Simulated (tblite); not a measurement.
Start geometry of `C=C(Cl)C#C[Si@@H](F)/C=C/C` from a force field or distance geometry (Å):
```
atom  x, y, z in Å
C1     3.6543    2.1481    1.1464
C2     2.3233    2.0287    1.3196
Cl3    1.6182    2.4124    2.8501
C4     1.4689    1.5742    0.2877
C5     0.7392    1.1763   -0.5679
Si6   -0.4101    0.5679   -1.9179
F7     0.4595    0.3114   -3.2463
C8    -1.1972   -1.0243   -1.4690
C9    -1.9042   -1.3028   -0.3618
C10   -2.5296   -2.6331   -0.0725
H11    4.1062    1.9052    0.1953
H12    4.2906    2.4981    1.9446
H13   -1.4510    1.5831   -2.2084
H14   -1.0450   -1.7921   -2.2317
H15   -2.0650   -0.5281    0.4020
H16   -2.1222   -3.0362    0.8671
H17   -3.6073   -2.5210    0.0401
H18   -2.3373   -3.3614   -0.8757
```

**Question.** What comes out of this run: tblite, GFN2-xTB geometry optimisation, gas phase?

**Answer.** 
```
atom  x, y, z in Å
C1     3.6673    2.1516    1.1512
C2     2.3541    2.0067    1.2903
Cl3    1.5534    2.3782    2.7957
C4     1.4838    1.5581    0.2772
C5     0.7030    1.1843   -0.5671
Si6   -0.4498    0.6066   -1.8934
F7     0.4586    0.3764   -3.2110
C8    -1.2101   -1.0530   -1.4758
C9    -1.9051   -1.3229   -0.3767
C10   -2.5224   -2.6415   -0.0602
H11    4.1416    1.9167    0.2146
H12    4.2875    2.5022    1.9559
H13   -1.3819    1.6653   -2.2607
H14   -1.0811   -1.8471   -2.2036
H15   -2.0541   -0.5538    0.3711
H16   -2.1230   -3.0254    0.8785
H17   -3.5997   -2.5306    0.0645
H18   -2.3307   -3.3654   -0.8488
```

The energy falls by 3.1 kcal/mol over 40 L-BFGS steps, the largest force on an atom goes from 2.29 to 0.009 eV/Å, and the atoms move by 0.052 Å rms after alignment. The bond that changes most is Si6–C8 (fluorine-bound silicon to alkene CH carbon), which lengthens by 0.041 Å. Bonds longer at the end by more than 0.005 Å: 4 of 17; shorter: 10. Among the angles that change most is C8–Si6–H13, from 110.0° to 116.1°. Rotational constants go from 1242, 398.2, 318.8 to 1236, 404.8, 323.7 MHz. The orientation of the end geometry is arbitrary; only internal coordinates are fixed.

Its lowest GFN2-xTB frequency is 18i cm⁻¹, too small to tell a flat minimum from a shallow saddle. One conformer, not necessarily the lowest.

These are computed values.

Wall times with 18 atoms in the input: GFN2-xTB geometry optimisation, 0.69 s; GFN2-xTB harmonic vibrations run, 1.6 s. They ran on one thread of Arm Neoverse N1. Each time covers all that its run computed. The hosts were shared, so the times are rough.
